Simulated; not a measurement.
# Nudged elastic band run: ClFH6Si2

Input file:

```yaml
crystal:
  periodic: [false, false, false]
  atoms:
    - { symbol: Si, position_ang: [-1.056961, 0.779441, 0.194262] }
    - { symbol: F, position_ang: [-0.169631, 1.789191, -0.769575] }
    - { symbol: H, position_ang: [-2.337776, 0.518475, -0.525714] }
    - { symbol: H, position_ang: [-1.338766, 1.53469, 1.449929] }
    - { symbol: Si, position_ang: [0.120912, -1.202833, 0.63144] }
    - { symbol: H, position_ang: [1.430929, 1.155148, -1.499804] }
    - { symbol: Cl, position_ang: [2.375894, 0.305392, -1.754408] }
    - { symbol: H, position_ang: [0.280521, -2.024871, -0.600716] }
    - { symbol: H, position_ang: [-0.741928, -1.942953, 1.60743] }
    - { symbol: H, position_ang: [1.436908, -0.91168, 1.267254] }
basis:
  gaussian: { orbitals: def2-SVP }
hamiltonian:
  xc: pbe0
  dispersion: d4
neb:
  order_check: false
  images: 5
  f_tol: 0.05
  max_iterations: 60
  final_atoms:
    - { symbol: Si, position_ang: [-1.07243013, 0.60012528, -0.20994331] }
    - { symbol: F, position_ang: [1.96995756, 1.01743623, -0.17162643] }
    - { symbol: H, position_ang: [-2.50496901, 0.26155434, -0.44779175] }
    - { symbol: H, position_ang: [-0.99436166, 1.85535, 0.58799629] }
    - { symbol: Si, position_ang: [0.15319348, -1.18389597, 0.70456395] }
    - { symbol: H, position_ang: [1.59478782, 1.12434268, -1.01917112] }
    - { symbol: Cl, position_ang: [-0.29502041, 1.05244939, -2.12114183] }
    - { symbol: H, position_ang: [0.9721383, -1.81069327, -0.37251397] }
    - { symbol: H, position_ang: [-0.82453744, -2.19722997, 1.2129133] }
    - { symbol: H, position_ang: [1.0013435, -0.7194387, 1.83681287] }
  initial_path:
    images:
      - { positions_ang: [[-1.056961, 0.779441, 0.194262], [-0.169631, 1.789191, -0.769575], [-2.337776, 0.518475, -0.525714], [-1.338766, 1.53469, 1.449929], [0.120912, -1.202833, 0.63144], [1.430929, 1.155148, -1.499804], [2.375894, 0.305392, -1.754408], [0.280521, -2.024871, -0.600716], [-0.741928, -1.942953, 1.60743], [1.436908, -0.91168, 1.267254]] }
      - { positions_ang: [[-0.93500187, 0.7182523, 0.07283374], [0.25137244, 1.67142536, -0.44749669], [-2.19305713, 0.42361395, -0.66629261], [-1.26624421, 1.63842209, 1.11491895], [0.12218899, -1.25312331, 0.68041749], [1.38793189, 1.29214968, -1.3247023], [1.70290335, 0.57146336, -1.96008142], [0.33282088, -2.14685317, -0.47033812], [-0.80219035, -1.92235691, 1.6246881], [1.39937802, -0.99299332, 1.37615084]] }
      - { positions_ang: [[-0.81304275, 0.65706359, -0.04859451], [0.67237587, 1.55365971, -0.12541837], [-2.04833825, 0.32875289, -0.80687121], [-1.19372241, 1.74215418, 0.7799089], [0.12346597, -1.30341363, 0.72939498], [1.34493477, 1.42915136, -1.14960059], [1.02991271, 0.83753471, -2.16575483], [0.38512075, -2.26883534, -0.33996024], [-0.8624527, -1.90176083, 1.64194619], [1.36184803, -1.07430665, 1.48504769]] }
      - { positions_ang: [[-0.69108362, 0.59587489, -0.17002277], [1.09337931, 1.43589407, 0.19665994], [-1.90361938, 0.23389184, -0.94744982], [-1.12120062, 1.84588627, 0.44489885], [0.12474296, -1.35370394, 0.77837247], [1.30193766, 1.56615304, -0.97449889], [0.35692206, 1.10360607, -2.37142825], [0.43742063, -2.39081751, -0.20958235], [-0.92271505, -1.88116474, 1.65920429], [1.32431805, -1.15561997, 1.59394453]] }
      - { positions_ang: [[-0.81819912, 0.59729168, -0.18332962], [1.38557206, 1.29640812, 0.07389782], [-2.10406926, 0.24311267, -0.78089713], [-1.07892096, 1.84904084, 0.492598], [0.13422646, -1.29710128, 0.75376963], [1.39955438, 1.41888292, -0.98938963], [0.13960791, 1.08655384, -2.28799944], [0.61565985, -2.19744276, -0.26389289], [-0.88998918, -1.98651982, 1.51044063], [1.21665987, -1.01022621, 1.67490064]] }
      - { positions_ang: [[-0.94531463, 0.59870848, -0.19663646], [1.67776481, 1.15692218, -0.0488643], [-2.30451914, 0.25233351, -0.61434444], [-1.03664131, 1.85219542, 0.54029714], [0.14370997, -1.24049863, 0.72916679], [1.4971711, 1.2716128, -1.00428038], [-0.07770625, 1.06950162, -2.20457064], [0.79389907, -2.00406802, -0.31820343], [-0.85726331, -2.0918749, 1.36167696], [1.10900168, -0.86483246, 1.75585676]] }
      - { positions_ang: [[-1.07243013, 0.60012528, -0.20994331], [1.96995756, 1.01743623, -0.17162643], [-2.50496901, 0.26155434, -0.44779175], [-0.99436166, 1.85535, 0.58799629], [0.15319348, -1.18389597, 0.70456395], [1.59478782, 1.12434268, -1.01917112], [-0.29502041, 1.05244939, -2.12114183], [0.9721383, -1.81069327, -0.37251397], [-0.82453744, -2.19722997, 1.2129133], [1.0013435, -0.7194387, 1.83681287]] }
```

Run as:

```bash
$ dft run input.yaml --threads 2 --pin off --max-ram 3072MiB --backend cpu --events-out ev --progress --plain --runs-dir out
```

Output, in part (warnings, iteration lines, the closing report on the highest movable image, with atoms numbered from 0):

```
NEB end point (image 0): max|allowed force component| = 2.168e-2 eV/Å (the criterion of neb.relax_end_points is 1.000e-2)
NEB end point (image 6): max|allowed force component| = 2.764e-2 eV/Å (the criterion of neb.relax_end_points is 1.000e-2)
NEB iter   1: max|band force component| = 1.465e1 eV/Å  barrier→ = 3.3203 eV  barrier← = 3.1598 eV  Δτ_max = 0.2000 Å  (160 SCF iters)
NEB iter   2: max|band force component| = 4.376e0 eV/Å  barrier→ = 1.4068 eV  barrier← = 1.2463 eV  Δτ_max = 0.2000 Å  (136 SCF iters)
NEB iter   3: max|band force component| = 2.034e0 eV/Å  barrier→ = 1.4414 eV  barrier← = 1.2808 eV  Δτ_max = 0.2000 Å  (132 SCF iters)
NEB iter   4: max|band force component| = 1.397e0 eV/Å  barrier→ = 1.4086 eV  barrier← = 1.2480 eV  Δτ_max = 0.1945 Å  (132 SCF iters)
NEB iter   5: max|band force component| = 6.715e-1 eV/Å  barrier→ = 1.2907 eV  barrier← = 1.1301 eV  Δτ_max = 0.1374 Å  (126 SCF iters)
NEB iter   6: max|band force component| = 3.807e-1 eV/Å  barrier→ = 1.2891 eV  barrier← = 1.1285 eV  CI = image 3  Δτ_max = 0.1364 Å  (123 SCF iters)
NEB iter   7: max|band force component| = 7.508e-1 eV/Å  barrier→ = 1.3225 eV  barrier← = 1.1619 eV  CI = image 3  Δτ_max = 0.0655 Å  (126 SCF iters)
NEB iter   8: max|band force component| = 1.917e-1 eV/Å  barrier→ = 1.3194 eV  barrier← = 1.1588 eV  CI = image 3  Δτ_max = 0.0359 Å  (117 SCF iters)
NEB iter   9: max|band force component| = 1.406e-1 eV/Å  barrier→ = 1.3118 eV  barrier← = 1.1512 eV  CI = image 3  Δτ_max = 0.0540 Å  (122 SCF iters)
NEB iter  10: max|band force component| = 1.177e-1 eV/Å  barrier→ = 1.3040 eV  barrier← = 1.1435 eV  CI = image 3  Δτ_max = 0.0691 Å  (121 SCF iters)
NEB iter  11: max|band force component| = 7.248e-2 eV/Å  barrier→ = 1.2959 eV  barrier← = 1.1353 eV  CI = image 3  Δτ_max = 0.0691 Å  (121 SCF iters)
NEB iter  12: max|band force component| = 1.229e-1 eV/Å  barrier→ = 1.2875 eV  barrier← = 1.1270 eV  CI = image 3  Δτ_max = 0.0346 Å  (120 SCF iters)
NEB iter  13: max|band force component| = 9.667e-2 eV/Å  barrier→ = 1.2842 eV  barrier← = 1.1236 eV  CI = image 3  Δτ_max = 0.0346 Å  (121 SCF iters)
NEB iter  14: max|band force component| = 6.377e-2 eV/Å  barrier→ = 1.2809 eV  barrier← = 1.1204 eV  CI = image 3  Δτ_max = 0.0346 Å  (119 SCF iters)
NEB iter  15: max|band force component| = 5.364e-2 eV/Å  barrier→ = 1.2785 eV  barrier← = 1.1179 eV  CI = image 3  Δτ_max = 0.0346 Å  (116 SCF iters)
NEB iter  16: max|band force component| = 3.852e-2 eV/Å  barrier→ = 1.2765 eV  barrier← = 1.1160 eV  CI = image 3  Δτ_max = 0.0333 Å  (114 SCF iters)
NEB iter  17: max|band force component| = 2.180e-2 eV/Å  barrier→ = 1.2751 eV  barrier← = 1.1145 eV  CI = image 3  Δτ_max = 0.0209 Å  (23 SCF iters)
NEB iter  18: max|band force component| = 5.174e-2 eV/Å  barrier→ = 1.2744 eV  barrier← = 1.1139 eV  CI = image 3  Δτ_max = 0.0664 Å  (23 SCF iters)
NEB iter  19: max|band force component| = 3.986e-2 eV/Å  barrier→ = 1.2740 eV  barrier← = 1.1135 eV  CI = image 3  Δτ_max = 0.0150 Å  (116 SCF iters)
NEB iter  20: max|band force component| = 4.032e-2 eV/Å  barrier→ = 1.2737 eV  barrier← = 1.1131 eV  CI = image 3  Δτ_max = 0.0000 Å  (141 SCF iters)
Total energy: -31068.12965504 eV, -1141.7327060881 hartree
Atom 0 at    -0.701041     0.627807    -0.195448 Å, force     0.009102    -0.013165     0.014634 eV/Å
Atom 1 at     0.746582     2.018332    -0.018628 Å, force    -0.010596     0.001365    -0.006123 eV/Å
Atom 2 at    -1.770664     0.577750    -1.231058 Å, force     0.009199     0.008201    -0.004733 eV/Å
Atom 3 at    -1.303224     1.483724     0.878628 Å, force     0.002527     0.008199     0.000602 eV/Å
Atom 4 at     0.086611    -1.375499     0.706008 Å, force    -0.006136    -0.004108    -0.005259 eV/Å
Atom 5 at     1.212997     1.634708    -0.838292 Å, force    -0.001205     0.011266    -0.000991 eV/Å
Atom 6 at     0.916986     0.394265    -2.001591 Å, force    -0.006063    -0.009155     0.001481 eV/Å
Atom 7 at     0.027087    -2.448277    -0.327299 Å, force     0.003220    -0.000437    -0.000484 eV/Å
Atom 8 at    -0.716337    -1.772935     1.903953 Å, force    -0.000865    -0.001579    -0.001165 eV/Å
Atom 9 at     1.501106    -1.139875     1.123826 Å, force     0.000817    -0.000587     0.002039 eV/Å
Dipole moment:    -0.102725     0.033339     0.222432 e Å
```

The forces met the threshold. The band force fell under the threshold earlier too, but the program's further tests of the path sent the band on. A vibrational analysis at the climbing image gives one clearly imaginary mode, 321i cm⁻¹: a first-order saddle point. The orbitals stay closed-shell, which can raise the energy where a bond breaks towards radicals; this wasn't checked here.

Final band (atoms are numbered from 1 in the order of the input):

| image | path coordinate (Å) | energy (eV) | Si1–F2 (Å) | H6–Cl7 (Å) | Si1–Cl7 (Å) |
| --- | --- | --- | --- | --- | --- |
| 0 | 0.00 | 0.00 | 1.65 | 1.30 | 3.98 |
| 1 | 1.04 | 0.01 | 1.65 | 1.30 | 3.74 |
| 2 | 2.08 | 0.12 | 1.67 | 1.31 | 3.17 |
| 3 | 3.12 | 1.27 | 2.02 | 1.73 | 2.44 |
| 4 | 4.46 | 0.31 | 2.92 | 2.09 | 2.13 |
| 5 | 5.79 | 0.20 | 3.12 | 2.19 | 2.11 |
| 6 | 7.12 | 0.16 | 3.07 | 2.19 | 2.11 |

Run time: 3.8 min on 2 threads of Intel(R) Xeon(R) Platinum 8488C (Sapphire Rapids) (shared host), peak memory 0.24 GiB.
